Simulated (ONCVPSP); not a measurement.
Plane-wave convergence, ONCV potential for thorium (Th)

```
Element                 : thorium (Th)
Generator               : ONCVPSP 4.0.1
Type                    : optimised norm-conserving Vanderbilt (ONCV)
Functional              : revPBE
Relativity              : scalar-relativistic
Frozen core             : [Xe] 4f14 5d10
Valence charge          : 12
Reference configuration : 6s2 6p6 6d2 7s1.75 7p0.25
Partial waves           : 6s+7s: rc 2.85 bohr, ncon 4, nbas 9, qcut 3.3 1/bohr, 2 projectors; 6p+7p: rc 3.20 bohr, ncon 3, nbas 6, qcut 5.1 1/bohr, 2 projectors; 6d: rc 4.00 bohr, ncon 4, nbas 8, qcut 3.4 1/bohr, 1 projector; f scattering state at 0.11 Ha: rc 4.35 bohr, ncon 4, nbas 9, qcut 2.9 1/bohr, 2 projectors, debl 3.2 Ha
Local potential         : polynomial inside 2.85 bohr (lpopt 5, dvloc0 4 Ha)
Core correction         : Teter function, fcfact 2.75, rcfact 1.25
```

In the f channel the program set the typed energies aside and used -0.151, 3.049 Ha.

Question: For each optimised wave give the share of its norm inside rc, the residual kinetic energy above qcut (Ha) and the cutoffs (Ha) for errors of 10, 1, 0.1 and 0.01 mHa per electron.

Answer:

| wave | norm inside rc | residual KE | 10 mHa | 1 mHa | 0.1 mHa | 0.01 mHa |
| --- | --- | --- | --- | --- | --- | --- |
| 6s | 0.987 | 4.1e-05 | 2.1 | 2.8 | 4.2 | 24.6 |
| 7s | 0.169 | 2.6e-04 | 1.9 | 3.0 | 9.7 | 35.4 |
| 6p | 0.968 | 1.6e-08 | 3.3 | 4.4 | 5.5 | 8.2 |
| 7p | 0.063 | 3.2e-09 | 2.3 | 3.5 | 4.8 | 8.4 |
| 6d | 0.792 | 3.5e-06 | 3.0 | 4.0 | 4.8 | 5.6 |
| f projector 1 | 0.991 | 6.3e-03 | 4.1 | 14.3 | 19.6 | 26.6 |
| f projector 2 | 0.254 | 8.9e-02 | 5.4 | 16.9 | 22.8 | 29.0 |

The occupied waves need 4.4 Ha and 9.7 Ha for 1 and 0.1 mHa. The cutoffs count occupied waves only; projector 2 of the f channel, the hardest unoccupied one, needs 17 Ha at the loose tolerance. Note: ghosts flagged at negative energy: f at -211.6 eV (a further GHOST(-) flag falls on a real empty level of the atom); GHOST(+) flagged for f at 90.0 eV. A true bound ghost makes a file unfit for plane-wave use.

Time and hardware: the ONCVPSP run behind this took 7.3 s of wall time on one thread (processor not recorded).
